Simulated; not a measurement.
`[AlH2][SiH]([SiH3])CCl` → `[AlH2][SiH]([SiH3])Cl` + `[CH2]` (triplet) at 500 K and 1 bar (formal loss of a carbene).

Gas-phase electronic energies from the program, PBE0-D4/def2-TZVP geometries. CCSD(T)/CBS is the MP2 limit (def2-TZVPP, def2-QZVPP) plus CCSD(T) − MP2 in def2-TZVPP, frozen cores. This one scheme is used for every species. Triplets are unrestricted, without spin–orbit coupling. One conformer a species, not always the lowest. Close contacts that the SMILES don't draw, and that count in the energies: Cl···Al 2.56 Å in `[AlH2][SiH]([SiH3])CCl`.

| species | CCSD(T)/CBS energy (Eh) | H − E (kJ/mol) | S (J/(mol·K)) |
| --- | --- | --- | --- |
| `[AlH2][SiH]([SiH3])CCl` | -1322.79958 | 264.1 | 499.9 |
| `[AlH2][SiH]([SiH3])Cl` | -1283.57831 | 182.9 | 468.2 |
| `[CH2]` (triplet) | -39.09499 | 62.7 | 213.9 |

H − E and S are ideal-gas, rigid-rotor, harmonic terms from PBE0-D4/def2-TZVP, for one conformer and one mirror image of each species, with the whole ground term of open shells counted as degenerate. 1 Eh = 2625.50 kJ/mol, R = 8.31446 J/(mol·K).

**Question.** By hand: ΔE, ΔH, ΔS and ΔG.

**Answer.** ΔE = (-1283.57831) + (-39.09499) − (-1322.79958) = 0.12628 Eh = 331.5 kJ/mol. Δ(H − E) = 182.9 + 62.7 − 264.1 = -18.5, so ΔH = 313.0 kJ/mol. ΔS = 468.2 + 213.9 − 499.9 = 182.2 J/(mol·K). ΔG = 313.0 − 500 × (182.2)/1000 = 221.9 kJ/mol.

**Question.** By hand: the equilibrium constant, and the temperature at which ΔG would vanish if ΔH and ΔS stayed fixed.

**Answer.** log₁₀ K = −ΔG/(RT ln 10) = -23.2. ΔG = 0 at ΔH/ΔS = 1718 K.

The number of gas molecules changes by +1, which sets the sign of ΔS. A doubt of 5 kJ/mol in ΔE shifts log₁₀ K by 0.5 here. Other conformers and mirror images would add mixing entropy, several J/(mol·K) or more a flexible species. Modes under 60 cm⁻¹, often nearly free rotors, make the harmonic entropy too high. A triplet takes part, so the spin changes. These are equilibria of isolated gas molecules and say nothing of rates. Largest T1 diagnostic: 0.012 (customary marks: 0.02 for closed shells, 0.045 for open ones).

Wall-clock times of runs on species here (3 to 13 atoms): PBE0-D4/def2-TZVPP single point (3 runs), 0.5 to 6.5 s each on 2 to 4 threads; CCSD(T)/def2-QZVPP single point, 5.5 s on 2 threads; MP2/def2-QZVPP single point (2 runs), 24 to 35 s each on 2 to 4 threads; PBE0-D4/def2-TZVP relaxation (3 runs), 2.4 s to 3.1 min each on 2 to 4 threads; PBE0-D4/def2-TZVP vibrational analysis (3 runs), 1.9 s to 4.3 min each on 2 to 4 threads; CCSD(T)/def2-TZVPP single point (3 runs), 1 s to 8.1 min each on 2 to 4 threads. They ran on various AMD EPYC and Arm Neoverse processors. The hosts were shared, so the times are rough. The program was a development build.
